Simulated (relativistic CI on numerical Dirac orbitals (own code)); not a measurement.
## Slater and spin-orbit integrals, At XXI

Calculated at this level of theory: Dirac-Coulomb-Breit CI, KLI orbitals optimised for each configuration, QED by a radiative potential, unscaled Slater integrals (own radial code, finite nucleus).

Slater integrals F^k, G^k are unscaled and averaged over j, outside the closed core [Kr] 4d10; ζ comes from projecting the Hamiltonian with its Breit term on Σ l·s of the shell.

- 4f14.5s2.5p3: F^2(5p,5p) = 132980, ζ(5p) = 205580 cm⁻¹; <r>(5p) = 0.7984, <r^2>(5p) = 0.7119 (bohr units).
- 4f14.5s.5p4: F^2(5p,5p) = 133000, G^1(5s,5p) = 171750, ζ(5p) = 204800 cm⁻¹; <r>(5s) = 0.7355, <r^2>(5s) = 0.6022, <r>(5p) = 0.7982, <r^2>(5p) = 0.7115 (bohr units).
- 4f14.5s2.5p2.5d: F^2(5p,5p) = 133020, ζ(5p) = 206330, F^2(5p,5d) = 123260, G^1(5p,5d) = 153090, G^3(5p,5d) = 97777, ζ(5d) = 21571 cm⁻¹; <r>(5p) = 0.798, <r^2>(5p) = 0.7111, <r>(5d) = 0.8865, <r^2>(5d) = 0.8811 (bohr units).

In this model ζ of a weakly bound d, f or g electron outside closed shells comes out too small, for d by up to a factor of two or three and at times with the wrong sign; that of an outer p electron is too small as well.

Averages of the first 10 configurations, taken without configuration mixing, which lowers the lowest level and can move excited configurations by several eV; other configurations of the list can lie among them:

```tsv
Configuration	Parity	States	Average energy above the lowest level (eV)
4f14.5s2.5p3	odd	20	39.8
4f14.5s.5p4	even	30	120.4
4f14.5s2.5p2.5d	even	150	140.1
4f14.5s.5p3.5d	odd	400	218.3
4f14.5s2.5p2.5f	odd	210	241.5
4f13.5s2.5p4	odd	210	164.7
4f14.5s.5p3.5f	even	560	320.2
4f14.5s2.5p2.5g	even	270	321.8
4f14.5s2.5p2.6s	even	30	232.2
4f14.5p4.5d	even	150	302.5
```

Cost: the calculation behind this needed 5.5 s of wall time on one thread of Arm Neoverse N1. The host was shared with other jobs, which can slow a run.
